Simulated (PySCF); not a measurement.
# Structure revision by computed shifts

A compound C$_{5}$H$_{9}$FO$_{2}$Si gives the data below (simulated from a calculation) and was assigned the structure `C/C(=C/C=O)O[SiH2]CF`.

¹³C{¹H} NMR (computed): δ 198.4 (C), 194.6 (CH), 136.5 (CH), 63.8 (CH2), 20.4 (CH3).

¹H NMR (400 MHz, computed): δ 10.38 (m, 1H), 6.62 (m, 1H), 5.28 (m, 2H), 4.04 (q, 2H), 1.46 (t, 3H).

In vacuum, single conformer, non-relativistic, equivalent nuclei averaged. NMR shieldings at PBE0/pcSseg-1/GIAO; structure optimised with GFN2-xTB; PySCF 2.14.0 with density-fitted response routines.

δ = σ(ref) − σ, references computed at the same level: ¹H, ¹³C against TMS.

Task: Compare with the shifts computed for the proposed structure, pairing carbons in order of shift.

Result: Structure with atom numbers: `[CH3:1]/[C:2](=[CH:3]/[CH:4]=[O:5])[O:6][SiH2:7][CH2:8][F:9]` (H(Xn): hydrogen on atom n).

```tsv
atom	computed for proposal	given list	difference
C4	191.0	198.4	-7.4
C2	172.7	194.6	-21.9
C3	119.2	136.5	-17.3
C8	76.4	63.8	+12.6
C1	23.4	20.4	+3.0
```

The rms difference is 14.2 ppm and the largest -21.9 ppm at C2 (alkene carbon bearing oxygen). The carbon types in order of shift don't match either: CH, C, CH, CH2, CH3 for the proposal against C, CH, CH, CH2, CH3 in the data. The proposal doesn't fit.

Task: Which isomer fits?

Result: SMILES [SiH2](OCC)/C(F)=C\C=O.

- Carbon types of the structure: 1 × C, 2 × CH, 1 × CH2, 1 × CH3, leaving 2 H on heteroatoms.
- δC 194.6: aldehyde carbonyl carbon; low-lying n→π* states of the double bond to the heteroatom give a large paramagnetic term (-263 ppm).
- δC 136.5: α carbon of a C=C–C=O unit; as expected for a trigonal carbon in a double bond.
- δC 63.8: sp3 CH2 bonded to O; the inductive effect lowers its shielding.
- δH 10.38: hydrogen on an aldehyde carbonyl carbon; the C=O anisotropy and electron withdrawal place aldehyde protons far downfield.

Other isomers checked: COC[SiH2]/C(F)=C\C=O (rms 19.5 ppm); C=C(C)[SiH2][C@H](F)C(=O)O (rms 26.9 ppm).

The data come from this structure; uniqueness wasn't tested.

Splittings by ¹⁹F in the carbon and heteronuclear signals aren't shown, as no couplings were computed. Shifts are as computed. Against solution values, carbons near 30 ppm lie about +3 ppm off and those near 130 ppm about +5 ppm. Of 1309 compounds with measured shifts, 239 miss one by over three times the rms of a fit or turn the order of signals round; such compounds aren't used in these exercises. No couplings were computed; multiplicities are counted from neighbouring protons, with m where these are inequivalent, close in shift, in a saturated or five-membered ring or joined by F or P, and br s for small geminal =CH2 splittings.

Cost: 4 timed runs behind this (PBE0/pcSseg-1 NMR shielding; inputs of 18 atoms) took 34 to 87 s of wall time each, on one thread of Arm Neoverse N1 or Arm Neoverse V2. The hosts were shared with other jobs, which can slow a run.
